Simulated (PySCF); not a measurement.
# Polarisability and C₆ of Ds⁷³⁺ (darmstadtium, charge +73)

[Kr] 4d1, 2D determinant. Computed with PySCF 2.14 in an even-tempered Gaussian basis (17 s from 14 bohr⁻², ratio 2.5; 11 p from 18 bohr⁻², ratio 2.5; 8 d from 18 bohr⁻², ratio 2.5; 4 f from 71 bohr⁻², ratio 2.7; 3 g from 110 bohr⁻², ratio 2.7), with the non-relativistic Hamiltonian (point nucleus). Coupled (time-dependent) response in atomic units; α is the mean over directions.

```tsv
method	mean α (bohr³)	α xx, yy, zz	C₆ (like pair)	S(−4)
UHF	0.01092	0.01055, 0.01055, 0.01164	0.001275	7.267e-05
PBE0	0.01089	0.01053, 0.01053, 0.01160	0.001265	7.293e-05
```

S(−4) is the Cauchy moment in α(ω) = α(0) + S(−4) ω² + …

Spin-orbit coupling is absent.

α(iu) at PBE0:

```json
{"u (hartree)": "0", "α(iu) (bohr³)": "0.01089"}
{"u (hartree)": "1.00", "α(iu) (bohr³)": "0.01081"}
{"u (hartree)": "2.00", "α(iu) (bohr³)": "0.01060"}
{"u (hartree)": "4.00", "α(iu) (bohr³)": "0.009842"}
{"u (hartree)": "6.00", "α(iu) (bohr³)": "0.008810"}
{"u (hartree)": "8.00", "α(iu) (bohr³)": "0.007712"}
{"u (hartree)": "10.0", "α(iu) (bohr³)": "0.006683"}
{"u (hartree)": "15.0", "α(iu) (bohr³)": "0.004697"}
{"u (hartree)": "20.0", "α(iu) (bohr³)": "0.003463"}
{"u (hartree)": "30.0", "α(iu) (bohr³)": "0.002208"}
{"u (hartree)": "50.0", "α(iu) (bohr³)": "0.001325"}
```

For an ion, C₆ is the dispersion term alone; charge-induced terms of lower order in 1/R come first.

The components differ because the open shell of this determinant is not spherical; for a pure term their mean is the scalar polarisability.

A non-relativistic calculation at this Z misses sizeable relativistic shifts. Spin-orbit coupling, absent here, splits the open shell strongly.
